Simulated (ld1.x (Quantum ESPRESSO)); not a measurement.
**Scattering properties, PAW potential for Ru (Z = 44)**

```json
{
 "Element": "ruthenium",
 "Generator": "ld1.x (Quantum ESPRESSO) 7.5",
 "Type": "PAW",
 "Functional": "PBE",
 "Relativity": "scalar-relativistic",
 "Frozen core": "[Ar] 3d10",
 "Valence charge": "16",
 "Reference configuration": "4s2 4p6 4d7 5s0.5 5p0 (charge +0.5)",
 "Partial waves": "4s (bound): rcut 1.75, rcutus 1.85 bohr; 5s (bound): rcut 1.75, rcutus 1.85 bohr; 4p (bound): rcut 1.75, rcutus 2.05 bohr; 5p (bound, empty): rcut 1.75, rcutus 2.05 bohr; 4d (bound): rcut 1.45, rcutus 1.75 bohr; 4d channel at -0.2 Ry: rcut 1.45, rcutus 1.75 bohr",
 "Local potential": "all-electron potential smoothed inside 1.55 bohr (lloc = -1)",
 "Core correction": "a·sin(br)/r model core, default radius (ld1.x builds one for every PAW set, though the input has nlcc=.false.)",
 "Augmentation charge": "BESSEL, radius 1.50 bohr"
}
```

The phase is arctan(r·u′/u) with u = r·R(r), unwrapped; energies in Ry, scanned from -8 to 5 Ry. A pole is an energy at which the radial function vanishes at the test radius. The pseudo phase is shifted by a multiple of π to meet the all-electron one at the reference energy, and phase errors are pseudo minus all-electron; the curves can meet again beyond the range given. Levels narrower than the energy grid can be missing from the lists of poles.

| channel | radius (bohr) | reference energy (Ry) | poles, all-electron | poles, pseudo | unbroken range about the reference energy with phases within 0.05 rad | phase error 1 Ry above the reference energy (rad) |
| --- | --- | --- | --- | --- | --- | --- |
| s | 2.25 | -0.53 | -5.79, 4.17 | -5.79, 4.24 | the whole range | +0.001 |
| p | 2.25 | -0.25 | -3.48 | -4.00, -3.50, 4.65 | -3.7 to 0.8 | -0.038 |
| d | 2.25 | -0.64 | 0.10 | 0.10, 4.84 | below 2.9 | -0.000 |

The ghost test of this file was not conclusive. Its overlap operator is not positive definite in a basis up to 400 Ry (lowest eigenvalue p -0.47), so the file is unfit for use: the generalised eigenproblem breaks down once the basis is large enough, and its test numbers describe a broken file.

Phases in the d channel:

```tsv
E (Ry)	all-electron	pseudo
-8.00	1.409	1.409
-7.52	1.404	1.404
-7.04	1.398	1.398
-6.56	1.391	1.391
-6.08	1.383	1.383
-5.60	1.375	1.375
-5.12	1.364	1.364
-4.64	1.352	1.352
-4.16	1.337	1.337
-3.68	1.318	1.318
-3.20	1.294	1.294
-2.72	1.259	1.259
-2.24	1.204	1.204
-1.76	1.101	1.101
-1.28	0.818	0.818
-0.80	-0.477	-0.477
-0.32	-1.377	-1.377
0.16	-1.589	-1.589
0.64	-1.691	-1.691
1.12	-1.766	-1.767
1.60	-1.841	-1.843
2.08	-1.934	-1.939
2.56	-2.075	-2.092
3.04	-2.336	-2.406
3.52	-2.886	-3.174
4.00	-3.664	-4.060
4.48	-4.128	-4.481
4.96	-4.347	-4.802
```

Run time: the run behind this took 0.85 s of wall time on one thread (processor not recorded).
